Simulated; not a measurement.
Consider the cleavage of the Si–Al bond: `[SiH3][Al]1[O][SiH2]1` + `N=C(N)[SeH]` → `N=C(N)[Se][SiH3]` + `[O]1[AlH][SiH2]1`.

Program: an electronic-structure code. Geometries: PBE0-D4/def2-TZVP. ΔE: electronic, gas phase. CBS: MP2 limit from def2 TZ/QZ plus the TZ coupled-cluster correction, frozen cores. For Se outer-core shells are correlated without core-valence functions, which leaves a few kJ/mol of doubt a bond. Scalar relativity is left out up to krypton. One conformer a species, not always the lowest.

| species | CCSD(T)/CBS(def2) energy (Eh) |
| --- | --- |
| `[SiH3][Al]1[O][SiH2]1` | -898.37338 |
| `N=C(N)[SeH]` | -2550.55199 |
| `N=C(N)[Se][SiH3]` | -2840.85624 |
| `[O]1[AlH][SiH2]1` | -608.08762 |

(1) Work out ΔE.

Largest T1 diagnostic among the species: 0.016.

Answers

(1) ΔE = (-2840.85624) + (-608.08762) − (-898.37338) − (-2550.55199) = -0.01849 Eh = -48.5 kJ/mol.

The D4 term adds −7.2 kJ/mol with B3LYP and −3.8 kJ/mol with PBE0; it sums over pairs of atoms, weighted by their polarisabilities, and B3LYP, whose exchange is more repulsive, gets the larger term. From PBE to PBE0 (25 % exact exchange), in def2-TZVPP and without D4, ΔE moves by −5.2 kJ/mol.

B3LYP here is the variant with VWN-RPA as its local correlation; programs differ in this.

Wall-clock times of runs on species here (6 to 11 atoms): PBE0-D4/def2-TZVPP single point (4 runs), 1.7 to 14 s each on 2 to 4 threads; PBE0-D4/def2-TZVP vibrational analysis (3 runs), 44 s to 2.8 min each on 2 threads. They ran on Arm Neoverse V1 or Intel Xeon at 2.5 GHz. The hosts were shared, and the program was a development build.
